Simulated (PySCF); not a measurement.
How the method changes the constants of BeAt

State: ²Σ⁺ (doublet), unpaired electrons σ ↑. Set-up: PySCF, scalar-relativistic core potentials, basis sets Be def2-SVPD, At def2-SVPD with ECP60. De refers to Be + At in their high-spin ground configurations, without counterpoise correction. The functionals are run spin-unrestricted. A positive dipole means Be(−)At(+).

| Level | Re (Å) | ωe (cm⁻¹) | De (eV) | μ (D) | CPU s a point (SCF and correlation, without the integrals) |
| --- | --- | --- | --- | --- | --- |
| UHF | 2.324 | 550 | 1.99 | -0.93 | 0.11 |
| UHF-MP2 | 2.328 | 545 | 2.31 | n/a | 0.2 |
| UHF-SCS-MP2 | 2.333 | 539 | 2.10 | n/a | n/a |
| UHF-CCSD | 2.336 | 533 | 1.72 | n/a | n/a |
| UHF-CCSD(T) | 2.338 | 530 | 1.79 | n/a | 6.1 |
| PBE | 2.312 | 539 | 2.61 | -0.22 | 0.52 |
| BP86 | 2.319 | 533 | 2.53 | -0.35 | 0.38 |
| TPSS | 2.319 | 534 | 2.53 | -0.24 | 0.83 |
| r²SCAN | 2.309 | 547 | 2.73 | -0.39 | 0.8 |
| PBE0 | 2.301 | 552 | 2.55 | -0.37 | 0.82 |
| r²SCAN0 | 2.301 | 555 | 2.65 | -0.52 | 0.89 |
| HSE06 | 2.307 | 548 | 2.56 | -0.38 | 0.79 |

Q: Which functional lies closest to UHF-CCSD(T) in De, which farthest, and by how much do they differ from it?

A: Closest is BP86 (-1.9 pm in Re, +0.6 % in ωe, +0.74 eV in De against UHF-CCSD(T) in the same basis), farthest r²SCAN (-2.9 pm in Re, +3.2 % in ωe, +0.94 eV in De). CCSD(T) converges more slowly with the basis than the functionals do and binds too weakly in this one, so the order can change at the basis-set limit.

Q: What does a quarter of exact exchange do here, going from PBE to PBE0?

A: PBE0 less PBE: -1.1 pm in Re, +2.4 % in ωe, -0.06 eV in De. Exact exchange removes part of the self-interaction that spreads semilocal densities, and in most molecules shortens and stiffens the bond and lowers De.

Q: What does all correlation do here, going from UHF to UHF-CCSD(T)?

A: UHF-CCSD(T) less UHF: +1.4 pm in Re, -3.6 % in ωe, -0.20 eV in De. The bond lengthens, as in strong covalent bonds, where excitations into antibonding orbitals dominate.

Correlated steps freeze 4 core orbitals. Correlated levels converge slowly with the basis: in double zeta they bind strong bonds too weakly, by up to about 1 eV, and carry superposition errors of some tenths. Spin–orbit coupling is left out, which matters for elements this heavy, above all for dissociation energies. The state was picked by a PBE0 search and need not be the measured ground state.

The whole job (state search and all levels along the bond) took about 2.1 min on 1 thread of Arm Neoverse V1 (shared host), peak memory 0.52 GiB.
